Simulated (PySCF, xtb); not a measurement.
C3H12Si3, SMILES [SiH3][SiH2][SiH]1CCC1.

GFN2-xTB (xtb) at its own geometry gives an orbital gap of 3.71 eV and a dipole moment of 0.58 D.

Coordinates come from a PBE0-D3(BJ)/def2-SVP optimisation. The structure was generated by enumeration, and PubChem lists no compound with its InChIKey, so it may never have been made. The values are those of a single conformer.

What does HF/def2-TZVP run with PySCF give? (The exact figures need the calculation; the answer reports its results.)

gap 12.85 eV (levels -9.95 and 2.90 eV), dipole 0.63 D.
